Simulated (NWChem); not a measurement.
|  | SMILES | formula | geometry optimised at |
|---|---|---|---|
| A | CBF | CH4BF | PBE0/def2-SVP |
| B | [CH3][Mg][Cl] | CH3ClMg | PBE-D3(BJ)/def2-SVP |
| C | O[SiH](S)S | SiH4S2O | PBE0/def2-SVP |
| D | O[SiH](F)CC | C2H7FOSi | PBE0/def2-SVP |

Task: Rank by dipole moment, lowest first, as NWChem gives it at MPW1K/def2-SVP. Flexible species stand in one conformer each, which need not be the lowest.

Result: A (1.34 D), B (2.17 D), C (3.08 D), D (3.33 D)
